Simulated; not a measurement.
Trial structure: [Al(Et)2]+ (intended: SMILES C[CH2][Al+][CH2]C), all coordinates scaled by 1.25.

```xyz
15

Al    -0.1071     0.0269     0.2608
C      1.9185    -1.0022     1.2488
C      2.0215    -2.9029     0.8798
H      1.9281    -0.8005     2.6144
H      3.0459    -0.3765     0.7541
H      2.0690    -3.1535    -0.4584
H      0.9552    -3.5720     1.4006
H      3.1515    -3.4099     1.4431
C     -2.1380     1.0553    -0.7156
C     -1.8245     2.8586    -1.3549
H     -3.1392     1.0741     0.2355
H     -2.6025     0.2738    -1.7554
H     -0.8770     2.8869    -2.3330
H     -1.4226     3.6828    -0.3472
H     -2.9787     3.3591    -1.8725
```
Charge +1, spin multiplicity 1.

Task: Where does a relaxation with PBE/def2-TZVP, restricted as run take it?

Result: After 14 energy evaluations the energy has fallen by 11.71 eV and the intended bonds are there. Against the start: Newly counted as bonds: Al1–C2 (2.48 → 1.94 Å), Al1–C9 (2.48 → 1.94 Å), C2–C3 (1.94 → 1.54 Å), C2–H4 (1.38 → 1.10 Å), C2–H5 (1.38 → 1.10 Å), C3–H6 (1.36 → 1.10 Å), C3–H7 (1.36 → 1.10 Å), C3–H8 (1.36 → 1.10 Å), and likewise the C–C and C–H bonds of the second ethyl group. The end point (C2): very flat minimum (lowest mode 4i cm⁻¹; its symmetry is not resolved).

Final geometry:
```xyz
15

Al    -0.0911     0.0212     0.2113
C      1.4996    -0.8055     0.9619
C      1.6127    -2.3252     0.7144
H      1.4930    -0.5683     2.0406
H      2.3600    -0.2592     0.5358
H      1.6574    -2.5737    -0.3545
H      0.7818    -2.8860     1.1630
H      2.5405    -2.6943     1.1739
C     -1.6687     0.8444    -0.5704
C     -1.4589     2.2899    -1.0704
H     -2.4599     0.7904     0.1983
H     -1.9922     0.1747    -1.3871
H     -0.7002     2.3538    -1.8618
H     -1.1710     2.9754    -0.2621
H     -2.4028     2.6624    -1.4929
```

Another start of this set (positions of Al1 and C9 exchanged) ends 0.155 eV lower at this level, as a different isomer, the methyl(n-propyl)aluminium cation (bonds 2 Al–C, 2 C–C, 10 C–H; C1). Bonds are judged by distance (1.2 times the sum of covalent radii, 1.32 for bridging hydrogen, 1.5 where pieces are held stiffly; atoms across a flat four-ring of two O, N, S or halogen bridges, and doubly bridged s-block atoms, are not joined).
